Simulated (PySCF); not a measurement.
Electric field gradients of SMILES [CH3][Bi]([CH3])[F], C2H6BiF

Bonds: Bi1-C2 2.262 Å, Bi1-C6 2.262 Å, Bi1-F10 2.053 Å. C2 carries H3, H4, H5; C6 carries H7, H8, H9.

Calculated values (PySCF 2.14 with density-fitted X2C routines): field gradients with picture change, PBE0/pcSseg-1 (x2c-TZVPall-2c with s functions decontracted on Bi), spin–orbit X2C-1e with SNSO screening, gas phase, Gaussian nuclear model, PBE0-D3(BJ)/def2-SVP geometry.

Quadrupole moments (barn): 209Bi -0.516.

(1) Give Vzz, the asymmetry η and eQq/h.

(2) What do the heavy atoms' gradients become without picture change?

## Answers

(1) 
```json
{"nucleus": "209Bi", "atoms": "Bi1", "Vzz (au)": "13.250", "η": "0.67", "eQq/h (MHz)": "-1606.4"}
```

(2) 
```tsv
atoms	with picture change	without
Bi1	13.250	15.185
```

Vzz in au. Without picture change the untransformed operator acts on decoupled orbitals, whose amplitude near the nucleus is too large.

Time and hardware: the PySCF run behind this (10 atoms in its input) took 3.6 min on one thread of Arm Neoverse V2, with a peak memory of 1.3 GiB. The host was shared, so the time is rough.
